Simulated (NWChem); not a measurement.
System: AlNH6; SMILES of its parts N.[AlH3]

Input file for NWChem:

```
start job
memory heap 200 mb stack 900 mb global 1100 mb
geometry units angstroms noautosym nocenter noautoz
  Al     0.000000     0.000000    -0.811390
  H      1.119960     1.119960    -1.069760
  H      0.409934    -1.529894    -1.069760
  H     -1.529894     0.409934    -1.069760
  N      0.000000     0.000000     1.278369
  H     -0.672614    -0.672614     1.647618
  H     -0.246194     0.918808     1.647618
  H      0.918808    -0.246194     1.647618
end
basis spherical
  Al library 6-31+g*
  H library 6-31+g*
  N library 6-31+g*
end
dft
  xc xpbe96 cpbe96
  iterations 150
end
tddft
  cis
  nroots 6
  notriplet
end
task tddft energy
```

Geometry: optimised at B3LYP/6-31G* (spherical d).

Vertical excitations in the gas phase.

**Question.** What results follow from this input? (PBE/6-31+G* (spherical d), TDA.) Quantities: basis functions; lowest excitation, singlet (eV); oscillator strength of that lowest state; lowest state with f > 0.02, singlet (eV); orbital gap (eV).

**Answer.** The number of basis functions is 52 and the lowest excitation, singlet (eV) is 4.72. The oscillator strength of that lowest state comes out as 0.008, the lowest state with f > 0.02, singlet (eV) is 6.64 and the orbital gap (eV) is 4.69.
